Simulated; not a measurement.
Effect of the nuclear size on neutral fermium, [Rn] 5f12 7s2. All-electron calculation, Dirac Kohn-Sham, PBE, spin-unpolarised, spherical densities, finite nucleus; open shells fill j = l - 1/2 first; Fermi nuclear charge, rms radius 5.89 fm. Program: a radial shooting solver on a logarithmic mesh with Libxc functionals. The rms radius is varied about that value; shifts are against it.

[
 {"rms radius (fm)": "4.7435", "total energy shift (eV)": "-288", "density at nucleus (e/bohr^3)": "1.413e+07", "1s1/2 shift (meV)": "-108000", "2s1/2 shift (meV)": "-20000", "6s1/2 shift (meV)": "-67.5", "6p1/2 shift (meV)": "-0.425", "7s1/2 shift (meV)": "-2.69", "5f7/2 shift (meV)": "9.58", "7p1/2 (empty) shift (meV)": "1.95"},
 {"rms radius (fm)": "5.6086", "total energy shift (eV)": "-71.6", "density at nucleus (e/bohr^3)": "1.259e+07", "1s1/2 shift (meV)": "-27000", "2s1/2 shift (meV)": "-4970", "6s1/2 shift (meV)": "-16.8", "6p1/2 shift (meV)": "-0.112", "7s1/2 shift (meV)": "-0.668", "5f7/2 shift (meV)": "2.38", "7p1/2 (empty) shift (meV)": "0.484"},
 {"rms radius (fm)": "5.8852", "total energy shift (eV)": "0", "density at nucleus (e/bohr^3)": "1.218e+07", "1s1/2 shift (meV)": "0.000", "2s1/2 shift (meV)": "0.000", "6s1/2 shift (meV)": "0.000", "6p1/2 shift (meV)": "0.000", "7s1/2 shift (meV)": "0.000", "5f7/2 shift (meV)": "0.000", "7p1/2 (empty) shift (meV)": "0.000"},
 {"rms radius (fm)": "6.1088", "total energy shift (eV)": "58.7", "density at nucleus (e/bohr^3)": "1.186e+07", "1s1/2 shift (meV)": "22100", "2s1/2 shift (meV)": "4070", "6s1/2 shift (meV)": "13.7", "6p1/2 shift (meV)": "0.095", "7s1/2 shift (meV)": "0.547", "5f7/2 shift (meV)": "-1.95", "7p1/2 (empty) shift (meV)": "-0.397"},
 {"rms radius (fm)": "6.8621", "total energy shift (eV)": "261", "density at nucleus (e/bohr^3)": "1.094e+07", "1s1/2 shift (meV)": "98300", "2s1/2 shift (meV)": "18100", "6s1/2 shift (meV)": "61.0", "6p1/2 shift (meV)": "0.441", "7s1/2 shift (meV)": "2.43", "5f7/2 shift (meV)": "-8.67", "7p1/2 (empty) shift (meV)": "-1.76"}
]

Slopes of the eigenvalues against <r^2> in GHz/fm^2, as finite differences over the two radii next to the reference (eigenvalue slopes, not the field-shift constants of lines): 1s1/2 2020000, 2s1/2 373000, 6s1/2 1260, 6p1/2 8.52, 7s1/2 50.1, 5f7/2 -179, 7p1/2 (empty) -36.4.

Time and hardware: 5 timed runs behind this took 0.3 s of wall time each, on one thread (processor not recorded).
